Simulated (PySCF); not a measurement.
## Simulated absorption spectrum

Species: C6H7ClOSi.
SMILES: `C#CC(=O)/C(Cl)=C/[SiH2]C`

The calculation used PySCF, TDDFT CAM-B3LYP/def2-SVPD, vertical, gas phase, core orbitals frozen in the response. One conformer (not necessarily the lowest) at the GFN2-xTB geometry, without solvent, vibrations or thermal averaging. Torsions of this conformer, `[CH:1]#[C:2][C:3](=[O:4])/[C:5]([Cl:6])=[CH:7]/[SiH2:8][CH3:9]`: C2–C3–C5–Cl6 -3°, C5–C7–Si8–C9 -73°.

Each state is given a Gaussian of 0.5 eV full width at half maximum, with ε(max) = 2.175×10⁸ f / Δν̃ (Δν̃ the width in cm⁻¹). The width is an assumption, not a result. The curve ends short of the highest state used, and states not computed would add to its high-energy end.

λ (nm), ε (L mol⁻¹ cm⁻¹) and a bar:
```
    200.5        476 #
    210.4       1601 #####
    220.4       5490 #################
    230.3       5214 ################
    240.2       2389 #######
    250.1       4705 ##############
    260.0       9797 #############################
    269.9       9974 ##############################
    279.8       5555 #################
    289.7       1910 ######
    299.6        448 #
    309.5         78 
    319.4         11 
    329.3          3 
    339.2          2 
    349.1          1 
    359.0          1 
    368.9          1 
    378.9          0 
    388.8          0 
    398.7          0 
    408.6          0 
    418.5          0 
    428.4          0
```

Task: Locate the maxima and give the states behind the curve.

Result: 265 nm (4.68 eV), ε about 11000, made up of S2 (15%) and S3 (85%); 225 nm (5.52 eV), ε about 6200, made up of S4 (99%) (ε in L mol⁻¹ cm⁻¹; maxima over ε = 5, shares over 10%). At its high-energy end, 6.18 eV, the curve is still rising (ε about 470, from S5, S6 and S7). The states used: S1 3.64 eV (f 0.0000); S2 4.63 eV (f 0.032); S3 4.68 eV (f 0.169); S4 5.51 eV (f 0.115); S5 5.94 eV (f 0.0053); S6 6.01 eV (f 0.0016); S7 6.72 eV (f 0.103); S8 6.78 eV (f 0.0054).

Task: Does any computed singlet lie in the visible range?

Result: No computed singlet lies in the visible range (380 to 750 nm); the lowest, at 340 nm, stands 0.38 eV above its violet end (3.26 eV); a Tamm–Dancoff triplet lies at 413 nm, without intensity as long as spin–orbit coupling is left out.

Task: On this curve, what absorbance would a 10⁻⁵ mol/L sample give at 266 nm over a 1 cm path?

Result: 266 nm is 4.661 eV, where ε is about 11000 L mol⁻¹ cm⁻¹, so A = ε c l ≈ 0.11 (Beer–Lambert, with the gas-phase spectrum and the assumed width).

Task: What would ε be at 4.68 eV, the highest of these maxima, with half the width (0.25 eV)?

Result: About 21200 L mol⁻¹ cm⁻¹ against 10800, a factor of about 1.98; a lone state at its own centre would give exactly 2.

Time and hardware: the TDDFT CAM-B3LYP/def2-SVPD run behind this (16 atoms in its input) took 2.5 min (wall time) on one thread of Arm Neoverse N1, with a peak memory of 1.2 GiB. The host was shared, so the time is rough.
